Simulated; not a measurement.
The numbers below are computed, except where a source is named.
Lr LXXI, configuration [Ar] 3d10 4s2 4p3.

Level of theory: scalar-relativistic Kohn-Sham, PBE, spin-polarised, spherical densities, finite nucleus; open shells are filled with parallel spins first (spin-orbit coupling, left out, can overturn this in heavy ions); Fermi nuclear charge, rms radius 5.95 fm (estimated from 0.836 A^(1/3) + 0.57 fm) (a radial shooting solver on a logarithmic mesh with Libxc functionals).

Energy parts (eV):
total: -897183.33
kinetic: 1142853.17
electron-nucleus: -2162849.68
Hartree: 133506.72
exchange-correlation: -10693.54

Orbitals (lengths in bohr, moments of r in powers of bohr; r(max) is where P^2 peaks; r(90%) holds 90 % of the orbital's charge):
| orbital | occ. | eigenvalue (eV) | r(max) | <r^2> | <r> | r(90%) |
|---|---|---|---|---|---|---|
| 1s up | 1 | -158437.0 | 0.006493 | 0.0001868 | 0.01142 | 0.0215 |
| 1s down | 1 | -158431.6 | 0.006492 | 0.0001868 | 0.01142 | 0.0215 |
| 2s up | 1 | -34716.93 | 0.04012 | 0.002739 | 0.04783 | 0.0752 |
| 2s down | 1 | -34713.86 | 0.04012 | 0.002739 | 0.04783 | 0.0752 |
| 2p up | 3 | -28465.78 | 0.03562 | 0.002627 | 0.04623 | 0.0759 |
| 2p down | 3 | -28461.34 | 0.03562 | 0.002627 | 0.04623 | 0.0759 |
| 3s up | 1 | -12279.95 | 0.1138 | 0.01713 | 0.1223 | 0.180 |
| 3s down | 1 | -12275.24 | 0.1138 | 0.01713 | 0.1222 | 0.180 |
| 3p up | 3 | -10561.94 | 0.1191 | 0.01910 | 0.1283 | 0.192 |
| 3p down | 3 | -10556.64 | 0.1191 | 0.01908 | 0.1283 | 0.191 |
| 3d up | 5 | -9381.381 | 0.09755 | 0.01585 | 0.1169 | 0.180 |
| 3d down | 5 | -9376.491 | 0.09756 | 0.01584 | 0.1168 | 0.179 |
| 4s up | 1 | -6013.447 | 0.2402 | 0.06614 | 0.2423 | 0.343 |
| 4s down | 1 | -5990.350 | 0.2399 | 0.06610 | 0.2422 | 0.343 |
| 4p up | 3 | -5373.265 | 0.2565 | 0.07502 | 0.2572 | 0.367 |
| 4p down | 0 | -5349.769 | 0.2563 | 0.07508 | 0.2573 | 0.367 |
| 4d up | 0 | -4902.074 | 0.2511 | 0.07388 | 0.2540 | 0.369 |
| 4d down | 0 | -4879.918 | 0.2507 | 0.07389 | 0.2540 | 0.369 |
| 5s up | 0 | -3553.379 | 0.4216 | 0.1843 | 0.4056 | 0.563 |
| 5s down | 0 | -3541.899 | 0.4218 | 0.1847 | 0.4060 | 0.563 |

The highest occupied level is 4p up at -5373.3 eV. For comparison, the ionisation energy in NIST's Atomic Spectra Database is 5250 eV (theoretical). In exact Kohn-Sham theory the highest level is minus the ionisation energy, but local and semilocal functionals leave it too shallow, through self-interaction and a potential that decays too fast; potentials with the right tail come closer. The density falls to 0.001 e/bohr^3 at r = 0.67 bohr. The spin density at the nucleus is -509.5 e/bohr^3 (1s -398.6, 2s 143.9, 3s 72.5, 4s -327.4).

The run behind this took 0.21 s (wall time) on one thread (processor not recorded).
